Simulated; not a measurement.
System: KCl, charge 0, singlet. KCl (SMILES [Cl][K]).
B3LYP-D3(BJ)/def2-TZVP minimum from the program:
```xyz
2

K      0.0000     0.0000    -1.2757
Cl     0.0000     0.0000     1.4258
```
Charge 0, spin multiplicity 1.

Total energies in def2-QZVPP, 8 correlated electrons, 14 frozen orbitals. UHF or UKS for unpaired electrons; spin-orbit terms are left out. Cores are frozen in correlated methods (noble-gas shells, and filled d and f shells in the p block). No relativity.

```tsv
method	program	energy (Eh)	minus CCSDT(Q) (mEh)
HF	unnamed code	-1058.77303	249.58
MP2	unnamed code	-1058.99607	26.55
CCSD	unnamed code	-1059.01136	11.25
CCSD(T)	unnamed code	-1059.02172	0.89
CCSDT(Q)	unnamed code	-1059.02261	0.00
```

Rough core times of the program's runs on a shared machine: CCSD(T) under 20 s, CCSDT(Q) 90 s.
